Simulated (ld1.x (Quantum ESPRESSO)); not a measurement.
# Pseudopotential generation for Pu (Z = 94): TM, PBE, scalar-relativistic.

- Element: plutonium (Pu)
- Generator: ld1.x (Quantum ESPRESSO) 7.5
- Type: norm-conserving Troullier–Martins (Kleinman–Bylander form)
- Functional: PBE
- Relativity: scalar-relativistic
- Frozen core: [Xe] 4f14 5d10
- Valence charge: 16
- Reference configuration: 5f6 6s2 6p6 6d0 7s2 7p0
- Partial waves: 6p (bound): rc 2.25 bohr; 6d (bound, empty): rc 2.70 bohr; 5f (bound): rc 1.25 bohr; 6s (bound): rc 1.30 bohr
- Local potential: the s channel
- Core correction: Bessel-smoothed model core, default radius (core density twice the valence density)

Occupied shells without a wave of their own: 7s. They enter only through the test configuration that unscreens the potential, and ld1.x also counts them in the model core charge.

* Cutoffs needed: 140 Ry and 160 Ry (the cutoffs (Ry, on a coarse ladder) from which the occupation-weighted sum of valence levels, in a spherical-Bessel basis at the reference potential, stays within 10 and 1 mRy of its value at 400 Ry)
* Ghost test: no extra level below or beside the all-electron valence levels (p, d, f, s tested) (spherical-Bessel basis up to 400 Ry, 20 bohr box)
* Largest excitation error: -1002 meV (all-electron minus pseudo) for 5f5 6s2 6p6 6d0 7s0 7p0, out of 7 test configurations

ld1.x takes every shell without a wave as core, so the model core holds the 7s electrons as well and exchange and correlation see them twice. This cancels in the reference configuration, but the file is broken for other ones, and its errors say nothing about a proper core correction.

The calculation behind this took 3 s (wall time) on one thread (processor not recorded).
